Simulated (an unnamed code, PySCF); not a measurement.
H$_{6}$BNO$_{2}$SSi, singlet, geometry from GFN2-xTB, with bond 8-1 at 2.4 times its length. Base run: CASSCF(2,2)/STO-3G in PySCF.

PySCF was given this input:
```python
from pyscf import gto, scf, mcscf
import numpy

mol = gto.Mole()
mol.atom = '''
    Si    1.55983722    0.72301280    0.25979268
    N     1.90913133   -0.95459197    0.52596141
    S    -0.26109633    0.79918488   -0.86587931
    B    -1.39781649   -0.39089050   -0.01030562
    O    -2.70772711   -0.35764162   -0.30331677
    O    -0.97465504   -1.29539166    0.87874896
    H     1.36750247    1.26217108    1.60118049
    H     3.76771112    2.58066810   -1.71239071
    H     2.69891498   -1.18528429    1.10906816
    H     1.90165648   -1.56873172   -0.27646606
    H    -2.99517322    0.29394565   -0.94136844
    H    -0.02864464   -1.34741123    1.05284812
'''
mol.basis = 'sto-3g'
mol.verbose = 3
mol.build()

mf = scf.RHF(mol)
mf.kernel()
mc = mcscf.CASSCF(mf, 2, 2)
mc.fix_spin_(ss=0.0)
mc.kernel()
occ = numpy.linalg.eigvalsh(mc.fcisolver.make_rdm1(mc.ci, mc.ncas, mc.nelecas))[::-1]
ss = mc.fcisolver.spin_square(mc.ci, mc.ncas, mc.nelecas)[0]
print('natural occupations', occ.round(4), ' <S^2>', round(ss, 4))
```

Programs used: unnamed code, PySCF; a row that names a program was run with it.

Variants of this job, named by their change:

```csv
change,ΔE vs base (kcal/mol),natural occupations,<S^2> of the state,outcome
base,0.000,1.14 0.86,0.00,converged
solver = newton,0.000,1.14 0.86,0.00,converged
"active space = 2 electrons, 4 orbitals",0.000,1.14 0.86 0.00 0.00,0.00,converged
"active space = 8 electrons, 9 orbitals",[?],[?],0.00,converged
correction = SC-NEVPT2,-134.0,1.14 0.86,0.00,converged
"active space = 6 electrons, 4 orbitals",-,-,-,not converged
"active space = 8 electrons, 6 orbitals",[?],[?],0.00,converged
orbitals = fixed (CASCI),[?],[?],0.00,converged
code = unnamed,0.011,-,-,converged
"code = unnamed; correction = SC-NEVPT2, all electrons",-134.0,-,-,converged
fix_spin_ = off,0.000,1.14 0.86,0.00,converged
```

Complete the blanks.


- active space = 8 electrons, 9 orbitals, ΔE vs base (kcal/mol): -23.15
- active space = 8 electrons, 9 orbitals, natural occupations: 1.99 1.98 1.97 1.14 0.86 0.02 0.02 0.01 0.00
- active space = 8 electrons, 6 orbitals, ΔE vs base (kcal/mol): -8.51
- active space = 8 electrons, 6 orbitals, natural occupations: 2.00 2.00 1.98 1.15 0.86 0.02
- orbitals = fixed (CASCI), ΔE vs base (kcal/mol): 5.32
- orbitals = fixed (CASCI), natural occupations: 1.15 0.85

Active orbitals are taken around the Fermi level unless the row says otherwise; CASSCF can end in different local minima, and two programs can end on different orbitals. State-averaged rows give the lowest state.
